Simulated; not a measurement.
Cn24+, configuration [Hg] 5f(5/2: 6, 7/2: 2) (not the ground configuration).

All-electron calculation, Dirac Kohn-Sham, PBE, spin-unpolarised, spherical densities, finite nucleus; Fermi nuclear charge, rms radius 6.07 fm (estimated from 0.836 A^(1/3) + 0.57 fm). Program: a radial shooting solver on a logarithmic mesh with Libxc functionals.

Energy parts (hartree):
| part | energy |
|---|---|
| total | -47140.1152 |
| kinetic | 67356.7522 |
| electron-nucleus | -128688.4210 |
| Hartree | 14870.1031 |
| exchange-correlation | -678.5495 |

Orbitals (lengths in bohr, moments of r in powers of bohr):
[
 {"orbital": "1s1/2", "occ.": "2", "eigenvalue (hartree)": "-7053.282", "<r^4>": "6.254e-08", "<r^2>": "0.0001411"},
 {"orbital": "2s1/2", "occ.": "2", "eigenvalue (hartree)": "-1449.959", "<r^4>": "7.491e-06", "<r^2>": "0.002001"},
 {"orbital": "2p1/2", "occ.": "2", "eigenvalue (hartree)": "-1414.682", "<r^4>": "3.885e-06", "<r^2>": "0.001285"},
 {"orbital": "2p3/2", "occ.": "4", "eigenvalue (hartree)": "-1016.274", "<r^4>": "0.00001173", "<r^2>": "0.002433"},
 {"orbital": "3s1/2", "occ.": "2", "eigenvalue (hartree)": "-403.9408", "<r^4>": "0.0002701", "<r^2>": "0.01323"},
 {"orbital": "3p1/2", "occ.": "2", "eigenvalue (hartree)": "-386.3014", "<r^4>": "0.0002169", "<r^2>": "0.01153"},
 {"orbital": "3p3/2", "occ.": "4", "eigenvalue (hartree)": "-289.9917", "<r^4>": "0.0004800", "<r^2>": "0.01749"},
 {"orbital": "3d3/2", "occ.": "4", "eigenvalue (hartree)": "-261.9533", "<r^4>": "0.0002885", "<r^2>": "0.01279"},
 {"orbital": "3d5/2", "occ.": "6", "eigenvalue (hartree)": "-245.4892", "<r^4>": "0.0003525", "<r^2>": "0.01430"},
 {"orbital": "4s1/2", "occ.": "2", "eigenvalue (hartree)": "-130.2156", "<r^4>": "0.005050", "<r^2>": "0.05941"},
 {"orbital": "4p1/2", "occ.": "2", "eigenvalue (hartree)": "-121.5173", "<r^4>": "0.004844", "<r^2>": "0.05751"},
 {"orbital": "4p3/2", "occ.": "4", "eigenvalue (hartree)": "-93.99291", "<r^4>": "0.009547", "<r^2>": "0.08134"},
 {"orbital": "4d3/2", "occ.": "4", "eigenvalue (hartree)": "-80.37436", "<r^4>": "0.009006", "<r^2>": "0.07708"},
 {"orbital": "4d5/2", "occ.": "6", "eigenvalue (hartree)": "-75.91483", "<r^4>": "0.01059", "<r^2>": "0.08381"},
 {"orbital": "4f5/2", "occ.": "6", "eigenvalue (hartree)": "-58.08198", "<r^4>": "0.008566", "<r^2>": "0.07147"},
 {"orbital": "4f7/2", "occ.": "8", "eigenvalue (hartree)": "-56.76478", "<r^4>": "0.009230", "<r^2>": "0.07439"},
 {"orbital": "5s1/2", "occ.": "2", "eigenvalue (hartree)": "-48.66606", "<r^4>": "0.07006", "<r^2>": "0.2255"},
 {"orbital": "5p1/2", "occ.": "2", "eigenvalue (hartree)": "-44.73415", "<r^4>": "0.07540", "<r^2>": "0.2325"},
 {"orbital": "5p3/2", "occ.": "4", "eigenvalue (hartree)": "-36.56212", "<r^4>": "0.1400", "<r^2>": "0.3181"},
 {"orbital": "5d3/2", "occ.": "4", "eigenvalue (hartree)": "-30.71252", "<r^4>": "0.1717", "<r^2>": "0.3478"},
 {"orbital": "5d5/2", "occ.": "6", "eigenvalue (hartree)": "-29.48817", "<r^4>": "0.1979", "<r^2>": "0.3741"},
 {"orbital": "6s1/2", "occ.": "2", "eigenvalue (hartree)": "-23.20957", "<r^4>": "0.7598", "<r^2>": "0.7546"},
 {"orbital": "5f5/2", "occ.": "6", "eigenvalue (hartree)": "-22.38431", "<r^4>": "0.2879", "<r^2>": "0.4404"},
 {"orbital": "5f7/2", "occ.": "2", "eigenvalue (hartree)": "-22.08183", "<r^4>": "0.3052", "<r^2>": "0.4540"}
]

The highest occupied level is 5f7/2 at -600.88 eV. Summed over all electrons, <r^2> = 13.55 bohr^2, which gives a Langevin (diamagnetic) susceptibility term of -10.7 x 10^-6 cm^3/mol. The electron density at the nucleus is 3.5e+07 e/bohr^3.

Timing: the calculation behind this took 0.14 s (wall time) on one thread (processor not recorded).
